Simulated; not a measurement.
Consider the formal hydrolysis of a C–N bond: `Nc1cccc(O)c1` + H₂O → `Oc1cccc(O)c1` + NH₃.

Computed with an electronic-structure code on PBE0-D4/def2-TZVP structures; ΔE is electronic, products minus reactants. CCSD(T)/CBS is the MP2 limit (def2-TZVPP, def2-QZVPP) plus CCSD(T) − MP2 in def2-TZVPP, frozen cores. This one scheme is used for every species. DFT in def2-TZVPP. B3LYP here is the variant with VWN-RPA as its local correlation; programs differ in this. HSE06 is defined as in plane-wave codes. One conformer a species, not always the lowest.

`Nc1cccc(O)c1`:

```xyz
15

N    -2.294    0.874    0.448
C    -1.029    0.339    0.281
C    -0.546   -0.629    1.166
C     0.697   -1.194    0.954
C     1.485   -0.821   -0.124
C     1.001    0.143   -1.001
O     1.713    0.564   -2.077
C    -0.243    0.720   -0.804
H    -2.452    1.766    0.008
H    -2.662    0.831    1.383
H    -1.152   -0.937    2.012
H     1.065   -1.943    1.646
H     2.461   -1.269   -0.281
H     2.548    0.090   -2.102
H    -0.592    1.465   -1.510
```

H₂O:

```xyz
3

O    -0.232    0.257   -0.177
H     0.414    0.430    0.511
H    -0.181   -0.688   -0.335
```

`Oc1cccc(O)c1`:

```xyz
14

O    -0.832   -2.542    0.176
C    -0.333   -1.290    0.039
C     0.880   -1.150   -0.629
C     1.414    0.115   -0.784
C     0.768    1.239   -0.290
C    -0.442    1.083    0.374
O    -1.134    2.131    0.885
C    -0.996   -0.179    0.541
H    -1.666   -2.502    0.651
H     1.379   -2.031   -1.011
H     2.358    0.232   -1.303
H     1.198    2.227   -0.419
H    -0.651    2.942    0.707
H    -1.942   -0.275    1.063
```

NH₃:

```xyz
4

N    -0.239    0.066   -0.134
H     0.130   -0.826   -0.440
H     0.483    0.757   -0.295
H    -0.373    0.004    0.868
```

```
      level  ΔE (kJ/mol)  difference from CCSD(T)/CBS
     B97M-V          8.6                         -8.7
   B3LYP-D4         14.2                         -3.1
   HSE06-D4         15.7                         -1.6
   BHLYP-D4         14.6                         -2.7
    ωB97X-V         11.8                         -5.5
    ωB97M-V         12.3                         -5.0
     B2PLYP         13.1                         -4.2
        PBE         11.8                         -5.5
       PBE0         13.9                         -3.4
    r2SCANh         12.6                         -4.7
CCSD(T)/CBS         17.3                            0
```

Largest T1 diagnostic among the species: 0.012.

From BLYP to BHLYP (50 % exact exchange), in def2-TZVPP and without D4, ΔE moves by +3.5 kJ/mol. The D4 term adds +3.4 kJ/mol with B3LYP and +1.9 kJ/mol with PBE0; it sums over pairs of atoms, weighted by their polarisabilities, and B3LYP, whose exchange is more repulsive, gets the larger term.

CCSD(T)/CBS has its own doubt, a few kJ/mol and more with outer-core shells, so smaller differences from it don't rank the levels.

Wall-clock times of runs on species here (3 to 15 atoms): PBE0-D4/def2-TZVPP single point (4 runs), 0.2 to 7.5 s each on 2 threads, plus one NVIDIA H100 GPU for 2 of the runs; B3LYP-D4/def2-TZVPP single point (4 runs), 0.25 to 9 s each on 2 threads, plus one NVIDIA H100 GPU for 2 of the runs; wB97X-V/def2-TZVPP single point (4 runs), 0.5 to 9.5 s each on 2 threads, plus one NVIDIA H100 GPU for 2 of the runs; CCSD(T)/def2-QZVPP single point (2 runs), 1.4 to 10 s each on 2 threads; CCSD(T)/def2-TZVPP single point (4 runs), 0.3 to 17 s each on 2 threads, plus one NVIDIA H100 GPU for 2 of the runs; PBE0-D4/def2-TZVP vibrational analysis (4 runs), 0.8 s to 3.2 min each on 2 threads, plus one NVIDIA H100 GPU for 2 of the runs. The processor was AMD EPYC 7R13 (where recorded). Some hosts and some GPUs were shared with other jobs. The program was a development build.
